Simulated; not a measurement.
A set of 12 reactions (ligand exchange), with CCSD(T)/CBS values in kJ/mol:

| reaction | ΔE |
| --- | --- |
| `OC[BH][AlH2]` + `OCS` → `[AlH2][O]CS` + `BCO` | -198.3 |
| `[SiH3][N]([SiH3])[In]([Cl])[Cl]` + CH₃NH₂ → `C[NH][In]([Cl])[Cl]` + `[SiH3]N[SiH3]` | 19.1 |
| `[CH3][SbH][CH2]S` + NH₃ → `[CH3][SbH][NH2]` + CH₃SH | -0.2 |
| `C[O][SbH][SiH3]` + NH₃ → `C[O][SbH][NH2]` + SiH₄ | 19.8 |
| `[OH][Sn]([F])([F])[F]` + NH₃ → `[NH2][Sn]([F])([F])[F]` + H₂O | 5.5 |
| `CCB[SeH]` + HCl → `ClB[SeH]` + `CC` | -81.9 |
| `BrB(Br)Br` + NH₃ → `NB(Br)Br` + HBr | -58.3 |
| `O[SiH]([AlH2])CF` + HCl → `O[SiH](Cl)CF` + `[AlH3]` | -125.7 |
| `N[Si@H](F)N[Si@@H](N)Cl` + `CBO` → `CBO[SiH](N)F` + `N[SiH](N)Cl` | -31.2 |
| `[CH3][Al]([SiH3])[SiH3]` + `O[CH2][ZnH]` → `[SiH3]O[CH2][ZnH]` + `[CH3][AlH][SiH3]` | -86.4 |
| `C[SiH2]OCO` + `[SiH3]S` → `C[SiH2]S[SiH3]` + `OCO` | 21.2 |
| `[SiH3]C[NH][AlH][SH]` + CH₃NH₂ → `C[NH][AlH][SH]` + `NC[SiH3]` | 0.6 |

Computed with an electronic-structure code on PBE0-D4/def2-TZVP structures; ΔE is electronic, products minus reactants. CCSD(T)/CBS adds triple-zeta CCSD(T) − MP2 to the extrapolated MP2 energy (def2 sets, frozen cores). This one scheme is used for every species. Functionals use def2-TZVPP. B3LYP here is the variant with VWN-RPA as its local correlation; programs differ in this. Elements past krypton have def2 core potentials. For Br, In, Sb, Se, Sn outer-core shells are correlated without core-valence functions, which leaves a few kJ/mol of doubt a bond. Scalar relativity is left out up to krypton. Each species was taken in one conformer, which may not be the lowest. Close contacts that the SMILES don't draw, and that count in the energies: S···Al 2.54 Å in `[AlH2][O]CS`; O···B 1.68 Å in `BCO`.

(1) Give the mean, mean absolute and largest difference (level minus CCSD(T)/CBS, kJ/mol) for: r2SCAN-D4, PBE0-D4, B3LYP-D4, ωB97X-V, PBE, B3LYP, MP2/def2-TZVPP, SCS-MP2/def2-TZVPP, CCSD/def2-TZVPP, CCSD(T)/def2-TZVPP, HF/def2-QZVPP, MP2/def2-QZVPP, SCS-MP2/def2-QZVPP, CCSD/CBS(def2). (Best estimate.)

The largest T1 diagnostic in the set is 0.015, for `[OH][Sn]([F])([F])[F]` (customary mark 0.02).

CCSD(T)/CBS is a level of theory with its own doubt, and the functionals carry their triple-zeta basis error, so these figures describe this set and don't rank the functionals.

Answers

(1) The calculation gave: 
```json
{"level": "r2SCAN-D4", "mean": "-1.7", "mean absolute": "4.3", "largest": "-13.5"}
{"level": "PBE0-D4", "mean": "2.0", "mean absolute": "5.7", "largest": "19.1"}
{"level": "B3LYP-D4", "mean": "-1.1", "mean absolute": "3.0", "largest": "-7.7"}
{"level": "ωB97X-V", "mean": "-2.2", "mean absolute": "3.6", "largest": "-9.0"}
{"level": "PBE", "mean": "2.2", "mean absolute": "8.3", "largest": "28.2"}
{"level": "B3LYP", "mean": "-3.0", "mean absolute": "7.4", "largest": "-17.1"}
{"level": "MP2/def2-TZVPP", "mean": "-3.3", "mean absolute": "4.8", "largest": "-19.7"}
{"level": "SCS-MP2/def2-TZVPP", "mean": "-4.0", "mean absolute": "5.2", "largest": "-13.8"}
{"level": "CCSD/def2-TZVPP", "mean": "-1.0", "mean absolute": "3.1", "largest": "-7.4"}
{"level": "CCSD(T)/def2-TZVPP", "mean": "-0.5", "mean absolute": "2.0", "largest": "-4.7"}
{"level": "HF/def2-QZVPP", "mean": "-6.7", "mean absolute": "16.6", "largest": "34.1"}
{"level": "MP2/def2-QZVPP", "mean": "-3.1", "mean absolute": "4.9", "largest": "-16.8"}
{"level": "SCS-MP2/def2-QZVPP", "mean": "-3.8", "mean absolute": "4.8", "largest": "-14.2"}
{"level": "CCSD/CBS(def2)", "mean": "-0.4", "mean absolute": "2.5", "largest": "8.9"}
```

Wall times of runs on species here (2 to 14 atoms): PBE0-D4/def2-TZVPP single point (43 runs), 0.2 to 8.1 s each on 2 to 4 threads, plus one NVIDIA H100 GPU for 4 of the runs; r2SCAN-D4/def2-TZVPP single point (43 runs), 0.45 to 14 s each on 2 to 4 threads, plus one NVIDIA H100 GPU for 4 of the runs; wB97X-V/def2-TZVPP single point (43 runs), 0.5 to 20 s each on 2 to 4 threads, plus one NVIDIA H100 GPU for 4 of the runs; MP2/def2-QZVPP single point (31 runs), 3.9 to 47 s each on 2 to 4 threads, plus one NVIDIA H100 GPU for 3 of the runs; PBE0-D4/def2-TZVP relaxation (43 runs), 0.65 s to 1.7 min each on 2 to 4 threads, plus one NVIDIA H100 GPU for 4 of the runs; PBE0-D4/def2-TZVP vibrational analysis (33 runs), 0.8 s to 5.3 min each on 2 to 4 threads, plus one NVIDIA H100 GPU for 2 of the runs. They ran on various AMD EPYC, Arm Neoverse and Intel Xeon processors (where recorded). Some hosts and some GPUs were shared, and the program was a development build.
